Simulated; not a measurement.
Values are calculated unless marked as measured or tabulated.
Fl, 114 electrons, occupied as [Rn] 5f14 6d10 7s2 7p2 (a chosen configuration; the ground configuration is not known).

Code: a radial shooting solver on a logarithmic mesh with Libxc functionals. Model: Dirac Kohn-Sham, PBE, spin-unpolarised, spherical densities, point nucleus; open shells fill j = l - 1/2 first.

Energy parts (eV):
total: -1359523.79
kinetic: 2048129.70
electron-nucleus: -3867758.11
Hartree: 480079.34
exchange-correlation: -19974.72

Orbitals (lengths in bohr, moments of r in powers of bohr; r(90%) holds 90 % of the orbital's charge):
| orbital | occ. | eigenvalue (eV) | <r> | <r^4> | r(90%) | small-component weight |
|---|---|---|---|---|---|---|
| 1s1/2 | 2 | -202973.6 | 0.009360 | 5.371e-08 | 0.0180 | 2.20e-01 |
| 2s1/2 | 2 | -41636.90 | 0.03848 | 6.359e-06 | 0.0626 | 5.45e-02 |
| 2p1/2 | 2 | -40311.62 | 0.02983 | 3.332e-06 | 0.0527 | 5.46e-02 |
| 2p3/2 | 4 | -28204.07 | 0.04370 | 0.00001082 | 0.0713 | 4.03e-02 |
| 3s1/2 | 2 | -11189.81 | 0.1026 | 0.0002323 | 0.153 | 1.91e-02 |
| 3p1/2 | 2 | -10612.20 | 0.09506 | 0.0001889 | 0.146 | 1.90e-02 |
| 3p3/2 | 4 | -7672.315 | 0.1198 | 0.0004407 | 0.180 | 1.48e-02 |
| 3d3/2 | 4 | -6886.028 | 0.1020 | 0.0002638 | 0.159 | 1.47e-02 |
| 3d5/2 | 6 | -6400.627 | 0.1086 | 0.0003249 | 0.167 | 1.38e-02 |
| 4s1/2 | 2 | -3223.070 | 0.2206 | 0.004369 | 0.317 | 7.46e-03 |
| 4p1/2 | 2 | -2952.744 | 0.2167 | 0.004239 | 0.315 | 7.34e-03 |
| 4p3/2 | 4 | -2110.161 | 0.2616 | 0.008749 | 0.377 | 5.71e-03 |
| 4d3/2 | 4 | -1726.234 | 0.2528 | 0.008226 | 0.373 | 5.47e-03 |
| 4d5/2 | 6 | -1594.320 | 0.2644 | 0.009739 | 0.389 | 5.15e-03 |
| 4f5/2 | 6 | -1091.181 | 0.2435 | 0.007851 | 0.370 | 4.79e-03 |
| 4f7/2 | 8 | -1052.150 | 0.2489 | 0.008490 | 0.377 | 4.66e-03 |
| 5s1/2 | 2 | -850.3538 | 0.4355 | 0.06260 | 0.613 | 2.85e-03 |
| 5p1/2 | 2 | -731.4249 | 0.4432 | 0.06869 | 0.628 | 2.73e-03 |
| 5p3/2 | 4 | -487.2735 | 0.5304 | 0.1400 | 0.750 | 2.06e-03 |
| 5d3/2 | 4 | -324.6533 | 0.5586 | 0.1821 | 0.804 | 1.82e-03 |
| 5d5/2 | 6 | -290.8940 | 0.5839 | 0.2172 | 0.840 | 1.69e-03 |
| 6s1/2 | 2 | -160.3189 | 0.8807 | 1.041 | 1.24 | 8.77e-04 |
| 6p1/2 | 2 | -117.1285 | 0.9387 | 1.383 | 1.33 | 7.71e-04 |
| 5f5/2 | 6 | -98.0559 | 0.6670 | 0.4359 | 1.000 | 1.26e-03 |
| 5f7/2 | 8 | -90.6983 | 0.6828 | 0.4806 | 1.02 | 1.21e-03 |
| 6p3/2 | 4 | -64.0925 | 1.168 | 3.387 | 1.66 | 5.08e-04 |
| 6d3/2 | 4 | -16.9113 | 1.499 | 11.19 | 2.23 | 3.07e-04 |
| 7s1/2 | 2 | -13.4676 | 2.194 | 46.00 | 3.20 | 1.41e-04 |
| 6d5/2 | 6 | -12.6664 | 1.620 | 16.01 | 2.44 | 2.63e-04 |
| 7p1/2 | 2 | -4.9123 | 2.818 | 150.9 | 4.29 | 8.16e-05 |
| 7p3/2 | 0 | -1.3788 | 4.442 | 1078 | 7.01 | 2.87e-05 |

The highest occupied level is 7p1/2 at -4.912 eV. Summed over all electrons, <r^2> = 83.58 bohr^2, which gives a Langevin (diamagnetic) susceptibility term of -66.2 x 10^-6 cm^3/mol.

The calculation behind this needed 0.38 s of wall time on one thread (processor not recorded).
